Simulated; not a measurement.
All-electron atom: H in 1s1 (the NIST ground configuration).

All-electron calculation, scalar-relativistic Kohn-Sham, PBE, spin-polarised, spherical densities, finite nucleus; open shells are filled with parallel spins first; Gaussian nuclear charge, rms radius 0.8783 fm. Program: a radial shooting solver on a logarithmic mesh with Libxc functionals.

Energy parts (eV):
part                   energy
total                 -13.606
kinetic                13.465
electron-nucleus      -27.053
Hartree                 8.349
exchange-correlation   -8.367

Orbitals (lengths in bohr, moments of r in powers of bohr):
[
 {"orbital": "1s up", "occ.": "1", "eigenvalue (eV)": "-7.5945", "<1/r>": "0.9942"}
]

The highest occupied level is 1s up at -7.595 eV. Spin moment in Bohr magnetons: 1. Summed over all electrons, <r^2> = 3.238 bohr^2, which gives a Langevin (diamagnetic) susceptibility term of -2.56 x 10^-6 cm^3/mol.

Run time: the calculation behind this needed 0.04 s of wall time on one thread (processor not recorded).
